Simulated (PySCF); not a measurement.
Ga(H)(OH)2(NH3) (GaH₆NO₂), SMILES N.[OH][GaH][OH] (of its parts, which are bonded in the computed structure), neutral, multiplicity 1.

Geometry optimised at TPSSh-D3(BJ)/def2-SVP. The structure was generated by enumeration; whether it is a known compound was not checked. One conformer was computed; it need not be the lowest.

These are PBE/def2-TZVP (PySCF) values and carry that method's errors.

```yaml
total_energy: -2133.31717 hartree
highest_occupied_level: -5.88 eV
lowest_empty_level: -0.67 eV
orbital_gap: 5.21 eV
dipole_moment: 3.64 D
quadrupole, principal values (traceless, Buckingham form, about the centre of nuclear charge): -12.24, -2.86, 15.10 D·Å
mean_static_polarisability: 48.3 bohr³ (7.16 Å³)
polarisability_principal_values: 47.6, 47.9, 49.5 bohr³
```
